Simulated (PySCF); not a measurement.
Level of theory: M06-2X/def2-TZVP // B3LYP-D3(BJ)/def2-SVP run with PySCF. Gas-phase values, no solvent. Delta-SCF ions had no search for a lower state. 

Reference species: [B(CH3)3(NCH)] (neutral, multiplicity 1).

* **dipole moment**: 5.76 D
* **S1 oscillator strength**: 0.000
* **vertical ionisation energy (Delta-SCF)**: 9.52 eV

Changed species: [B(CH3)3(CH3CN)] (adduct with CH3CN; the reference has adduct with NCH).

Task: Predict the effect on the dipole moment, S1 oscillator strength and vertical ionisation energy (Delta-SCF).

Result: the dipole moment goes up by 1.62 D, to 7.38 D; the S1 oscillator strength hardly moves; the vertical ionisation energy (Delta-SCF) falls by 0.33 eV, to 9.19 eV.
